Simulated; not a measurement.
Input:

Input:
```yaml
crystal:
  periodic: [false, false, false]
  atoms:
    - {symbol: Cd, position_ang: [-0.00000000, -0.00000000, -0.99187572]}
    - {symbol: Se, position_ang: [0.00000000, 0.00000000, 1.40029513]}
basis:
  gaussian:
    orbitals: def2-TZVP
hamiltonian:
  xc: {name: HF}
relax: {f_tol: 0.003, max_steps: 100}
```

Problem. Predict the final energy.

Solution. -2566.69001 Eh (HF/def2-TZVP). The basis has 88 functions.
